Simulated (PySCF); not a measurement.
Isomers of C3H6F3NSi. Method: TDDFT wB97X-D/def2-SVPD, vertical, gas phase, core orbitals frozen in the response in PySCF 2.14.0, density-fitted response routines. Geometries: PBE0-D3(BJ)/def2-SVP; one conformer of each isolated species. Triplets are in the Tamm–Dancoff approximation. 'Strongest' means the level of largest summed f among the lowest 10 singlets; it needn't be the same kind of state in each.

Question: Rank by computed HOMO–LUMO gap, lowest first.
A. `C(C(=C(F)F)F)N[SiH3]`
B. `[SiH2](N)CC(F)=C(F)F`
C. `FC(F)(F)C/C=N/[SiH3]`
D. `FC(F)(F)C/C=N\[SiH3]`
E. `C=C([SiH2]N)C(F)(F)F`

Answer: D (9.83 eV), C (10.11 eV), E (10.46 eV), B (10.60 eV), A (10.76 eV).

| SMILES | gap (eV) | strongest (eV) | f (S1) | LUMO (eV) | S1 (eV) | S1 mainly |
| --- | --- | --- | --- | --- | --- | --- |
| FC(F)(F)C/C=N\[SiH3] | 9.83 | 7.63 | 0.001 | 0.57 | 4.11 | H→L (98%) |
| FC(F)(F)C/C=N/[SiH3] | 10.11 | 7.62 | 0.000 | 0.61 | 4.34 | H→L (98%) |
| C=C([SiH2]N)C(F)(F)F | 10.46 | 7.18 | 0.018 | 0.73 | 6.11 | H→L (90%) |
| N[SiH2]CC(F)=C(F)F | 10.60 | 7.42 | 0.015 | 1.73 | 6.33 | H→L (70%) |
| FC(F)=C(F)CN[SiH3] | 10.76 | 7.62 | 0.018 | 1.73 | 6.30 | H→L (74%) |

H and L stand for HOMO and LUMO.

- `FC(F)(F)C/C=N\[SiH3]`: Löwdin shares by element: HOMO nitrogen 56%, carbon 20% or more, silicon 10%; LUMO carbon 44% or more, nitrogen 32%, silicon 8% (atoms not listed hold the other 17%).
- `FC(F)(F)C/C=N/[SiH3]`: Löwdin shares by element: HOMO nitrogen 58%, carbon 13% or more, silicon 9%, hydrogen 6% or more; LUMO carbon 44% or more, nitrogen 33%, silicon 6% (atoms not listed hold the other 17%).
- `C=C([SiH2]N)C(F)(F)F`: Löwdin shares by element: HOMO nitrogen 56%, hydrogen 15% or more, silicon 13% (atoms not listed hold the other 16%); LUMO carbon 64% or more, silicon 9%, hydrogen 5% or more (atoms not listed hold the other 21%).
- `N[SiH2]CC(F)=C(F)F`: Löwdin shares by element: HOMO carbon 51% or more, fluorine 18% or more (atoms not listed hold the other 31%); LUMO silicon 27%, carbon 11% or more, nitrogen 10%, hydrogen 9% or more (atoms not listed hold the other 43%).
- `FC(F)=C(F)CN[SiH3]`: Löwdin shares by element: HOMO nitrogen 39%, carbon 25% or more, silicon 8% (atoms not listed hold the other 28%); LUMO carbon 24% or more, silicon 23%, hydrogen 10% or more (atoms not listed hold the other 44%).

Time and hardware: 5 timed runs behind this (TDDFT wB97X-D/def2-SVPD; inputs of 14 atoms) took 1.8 to 7 min of wall time each (median 4.9 min), on one thread of various Arm Neoverse and Intel Xeon processors. The hosts were shared with other jobs.
